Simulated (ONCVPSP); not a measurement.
## Scattering properties, ONCV potential for Sc (Z = 21)

| Quantity | Value |
| --- | --- |
| Element | Sc (Z = 21) |
| Generator | ONCVPSP 4.0.1 |
| Type | optimised norm-conserving Vanderbilt (ONCV) |
| Functional | LDA (Perdew-Zunger) |
| Relativity | scalar-relativistic |
| Frozen core | [Ne] |
| Valence charge | 11 |
| Reference configuration | 3s2 3p6 3d1 4s1 4p1 |
| Partial waves | 3s+4s: rc 1.85 bohr, ncon 4, nbas 8, qcut 8.2 1/bohr, 3 projectors, debl 2.4 Ha; 3p+4p: rc 1.90 bohr, ncon 5, nbas 9, qcut 9 1/bohr, 2 projectors; 3d: rc 2.75 bohr, ncon 4, nbas 8, qcut 4.5 1/bohr, 3 projectors, debl 3 Ha |
| Local potential | polynomial inside 1.45 bohr (lpopt 3, dvloc0 1 Ha) |
| Core correction | none |

The phase is arctan(r·R′/R) of the radial function R(r), unwrapped; energies in Ha, scanned from -4 to 5 Ha. A pole is an energy at which the radial function vanishes at the test radius. The pseudo phase is shifted by a multiple of π to meet the all-electron one at the reference energy, and phase errors are pseudo minus all-electron; the curves can meet again beyond the range given. Levels narrower than the energy grid can be missing from the lists of poles.

| channel | radius (bohr) | reference energy (Ha) | poles, all-electron | poles, pseudo | unbroken range about the reference energy with phases within 0.05 rad | phase error 1 Ha above the reference energy (rad) |
| --- | --- | --- | --- | --- | --- | --- |
| s | 1.88 | -0.18 | -1.79, 4.50 | -1.79, 4.50 | the whole range | +0.000 |
| p | 1.92 | -0.08 | -0.96, 4.62 | -0.96, 4.60 | the whole range | -0.000 |
| d | 2.79 | -0.17 | -0.03, 1.99 | -0.03, 2.00 | the whole range | +0.027 |

Phases in the p channel:

```json
{"E (Ha)": "-3.98", "all-electron": "1.307", "pseudo": "1.307"}
{"E (Ha)": "-3.74", "all-electron": "1.292", "pseudo": "1.292"}
{"E (Ha)": "-3.50", "all-electron": "1.274", "pseudo": "1.274"}
{"E (Ha)": "-3.26", "all-electron": "1.252", "pseudo": "1.252"}
{"E (Ha)": "-3.02", "all-electron": "1.224", "pseudo": "1.224"}
{"E (Ha)": "-2.78", "all-electron": "1.186", "pseudo": "1.186"}
{"E (Ha)": "-2.54", "all-electron": "1.133", "pseudo": "1.133"}
{"E (Ha)": "-2.30", "all-electron": "1.050", "pseudo": "1.050"}
{"E (Ha)": "-2.06", "all-electron": "0.898", "pseudo": "0.898"}
{"E (Ha)": "-1.82", "all-electron": "0.538", "pseudo": "0.538"}
{"E (Ha)": "-1.58", "all-electron": "-0.400", "pseudo": "-0.400"}
{"E (Ha)": "-1.34", "all-electron": "-1.185", "pseudo": "-1.185"}
{"E (Ha)": "-1.10", "all-electron": "-1.477", "pseudo": "-1.477"}
{"E (Ha)": "-0.86", "all-electron": "-1.620", "pseudo": "-1.620"}
{"E (Ha)": "-0.62", "all-electron": "-1.715", "pseudo": "-1.715"}
{"E (Ha)": "-0.38", "all-electron": "-1.794", "pseudo": "-1.794"}
{"E (Ha)": "-0.14", "all-electron": "-1.873", "pseudo": "-1.873"}
{"E (Ha)": "0.10", "all-electron": "-1.965", "pseudo": "-1.965"}
{"E (Ha)": "0.34", "all-electron": "-2.086", "pseudo": "-2.086"}
{"E (Ha)": "0.58", "all-electron": "-2.262", "pseudo": "-2.262"}
{"E (Ha)": "0.82", "all-electron": "-2.545", "pseudo": "-2.545"}
{"E (Ha)": "1.06", "all-electron": "-2.987", "pseudo": "-2.987"}
{"E (Ha)": "1.30", "all-electron": "-3.506", "pseudo": "-3.506"}
{"E (Ha)": "1.54", "all-electron": "-3.900", "pseudo": "-3.901"}
{"E (Ha)": "1.78", "all-electron": "-4.143", "pseudo": "-4.143"}
{"E (Ha)": "2.02", "all-electron": "-4.292", "pseudo": "-4.293"}
{"E (Ha)": "2.26", "all-electron": "-4.391", "pseudo": "-4.392"}
{"E (Ha)": "2.50", "all-electron": "-4.461", "pseudo": "-4.462"}
{"E (Ha)": "2.74", "all-electron": "-4.513", "pseudo": "-4.514"}
{"E (Ha)": "2.98", "all-electron": "-4.554", "pseudo": "-4.555"}
{"E (Ha)": "3.22", "all-electron": "-4.588", "pseudo": "-4.588"}
{"E (Ha)": "3.46", "all-electron": "-4.615", "pseudo": "-4.616"}
{"E (Ha)": "3.70", "all-electron": "-4.639", "pseudo": "-4.640"}
{"E (Ha)": "3.94", "all-electron": "-4.661", "pseudo": "-4.662"}
{"E (Ha)": "4.18", "all-electron": "-4.680", "pseudo": "-4.681"}
{"E (Ha)": "4.42", "all-electron": "-4.698", "pseudo": "-4.699"}
{"E (Ha)": "4.66", "all-electron": "-4.715", "pseudo": "-4.716"}
{"E (Ha)": "4.90", "all-electron": "-4.732", "pseudo": "-4.733"}
```

Timing: the ONCVPSP run behind this took 4.3 s of wall time on one thread (processor not recorded).
